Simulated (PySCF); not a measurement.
Molfile (atoms numbered from 1):
```
CH7B2P
     RDKit          3D

 11 10  0  0  0  0  0  0  0  0999 V2000
   -1.5936    0.5587   -0.4986 B   0  0  0  0  0  0  0  0  0  0  0  0
   -0.6410   -0.3290    0.3500 C   0  0  0  0  0  0  0  0  0  0  0  0
    0.6775   -0.4276   -0.4905 B   0  0  0  0  0  0  0  0  0  0  0  0
    2.2277    0.5575   -0.0868 P   0  0  0  0  0  0  0  0  0  0  0  0
   -1.8685    1.6860   -0.1551 H   0  0  0  0  0  0  0  0  0  0  0  0
   -2.0444    0.1447   -1.5425 H   0  0  0  0  0  0  0  0  0  0  0  0
   -0.4909    0.0157    1.3817 H   0  0  0  0  0  0  0  0  0  0  0  0
   -1.0455   -1.3596    0.3120 H   0  0  0  0  0  0  0  0  0  0  0  0
    0.6785   -1.0102   -1.5520 H   0  0  0  0  0  0  0  0  0  0  0  0
    3.2746   -0.3296   -0.4509 H   0  0  0  0  0  0  0  0  0  0  0  0
    2.3294    0.4713    1.3279 H   0  0  0  0  0  0  0  0  0  0  0  0
  1  2  1  0
  2  3  1  0
  3  4  1  0
  1  5  1  0
  1  6  1  0
  2  7  1  0
  2  8  1  0
  3  9  1  0
  4 10  1  0
  4 11  1  0
M  END
```

Geometry: PBE0-D3(BJ)/def2-SVP; GIAO absolute shieldings from PySCF 2.14, gas phase, non-relativistic, averaged over equivalent atoms.

At B3LYP/pcSseg-2 (249 basis functions, 23 s wall time on 1 thread of an Arm Neoverse V1, shared host):
```
  atoms  σ (ppm)
     B3      6.9
     B1     12.3
     C2    118.5
     P4    433.0
     H9    23.11
  H5/H6    24.13
  H7/H8    27.56
H10/H11    27.87
```

Question: What do these become at PBE/pcSseg-2?

Answer: 
```
  atoms  σ at PBE/pcSseg-2  change
     B3                7.6    +0.7
     B1                9.3    -3.0
     C2              112.4    -6.1
     P4              432.4    -0.6
     H9              22.73   -0.38
  H5/H6              23.69   -0.44
  H7/H8              26.91   -0.65
H10/H11              27.41   -0.46
```

The largest change is at C2 (sp3 CH2 bonded to 2 B). Cost: 249 basis functions, 32 s wall time on 1 thread of an Arm Neoverse V1, shared host.

A carbon bonded to boron is broadened by the quadrupolar boron nucleus and is often missing from a measured spectrum.
